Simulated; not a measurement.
Results of a calculation; reference values are marked as such.
Species: Es+. Configuration: [Rn] 5f11 6f1 (not the ground configuration).

Level of theory: scalar-relativistic Kohn-Sham, PBE, spin-polarised, spherical densities, point nucleus; open shells are filled with parallel spins first (spin-orbit coupling, left out, can overturn this in heavy ions) (a radial shooting solver on a logarithmic mesh with Libxc functionals).

Energy parts (hartree):
part                       energy
total                 -33830.5026
kinetic                41331.9411
electron-nucleus      -87036.7781
Hartree                12414.6658
exchange-correlation    -540.3314

Orbitals (lengths in bohr, moments of r in powers of bohr; r(max) is where P^2 peaks):
| orbital | occ. | eigenvalue (hartree) | <r^4> | r(max) |
|---|---|---|---|---|
| 1s down | 1 | -5122.376 | 1.300e-07 | 0.007034 |
| 1s up | 1 | -5122.376 | 1.300e-07 | 0.007034 |
| 2s up | 1 | -985.9906 | 0.00001715 | 0.04287 |
| 2s down | 1 | -985.9901 | 0.00001715 | 0.04287 |
| 2p up | 3 | -794.2152 | 0.00001707 | 0.03757 |
| 2p down | 3 | -794.2147 | 0.00001707 | 0.03757 |
| 3s up | 1 | -254.9094 | 0.0006040 | 0.1221 |
| 3s down | 1 | -254.8947 | 0.0006040 | 0.1221 |
| 3p up | 3 | -202.6387 | 0.0007704 | 0.1269 |
| 3p down | 3 | -202.6230 | 0.0007704 | 0.1269 |
| 3d up | 5 | -162.7651 | 0.0006016 | 0.1042 |
| 3d down | 5 | -162.7527 | 0.0006016 | 0.1042 |
| 4s up | 1 | -67.90776 | 0.01176 | 0.2709 |
| 4s down | 1 | -67.89839 | 0.01176 | 0.2709 |
| 4p up | 3 | -50.91109 | 0.01710 | 0.2936 |
| 4p down | 3 | -50.90344 | 0.01709 | 0.2936 |
| 4d up | 5 | -35.72410 | 0.02104 | 0.2961 |
| 4d down | 5 | -35.71550 | 0.02103 | 0.2961 |
| 4f up | 7 | -20.26894 | 0.02165 | 0.2536 |
| 4f down | 7 | -20.25496 | 0.02162 | 0.2536 |
| 5s up | 1 | -15.84129 | 0.1938 | 0.5526 |
| 5s down | 1 | -15.79718 | 0.1931 | 0.5523 |
| 5p up | 3 | -10.42590 | 0.3302 | 0.6191 |
| 5p down | 3 | -10.36922 | 0.3289 | 0.6185 |
| 5d up | 5 | -5.26298 | 0.6417 | 0.6911 |
| 5d down | 5 | -5.19699 | 0.6407 | 0.6902 |
| 6s up | 1 | -2.57086 | 4.733 | 1.161 |
| 6s down | 1 | -2.51287 | 4.834 | 1.163 |
| 6p up | 3 | -1.32404 | 13.06 | 1.416 |
| 6p down | 3 | -1.28331 | 13.59 | 1.424 |
| 5f up | 7 | -0.59782 | 5.709 | 0.8473 |
| 5f down | 4 | -0.53513 | 6.513 | 0.8471 |
| 7s up | 0 | -0.45336 | 230.8 | 2.925 |
| 7s down | 0 | -0.44481 | 234.5 | 2.959 |
| 6d up | 0 | -0.36144 | 134.4 | 2.119 |
| 6d down | 0 | -0.34607 | 142.2 | 2.160 |
| 7p up | 0 | -0.26583 | 999.2 | 3.955 |
| 7p down | 0 | -0.25823 | 690.1 | 4.058 |
| 6f up | 1 | -0.09609 | 9337 | 7.910 |

The highest occupied level is 6f up at -2.615 eV. The configuration is held as typed, so some empty levels lie below it. Summed over all electrons, <r^2> = 134.0 bohr^2, which gives a Langevin (diamagnetic) susceptibility term of -106 x 10^-6 cm^3/mol. The density falls to 0.001 e/bohr^3 at r = 3.59 bohr. Spin moment in Bohr magnetons: 4.

Cost: the run behind this took 0.74 s on one thread (processor not recorded).
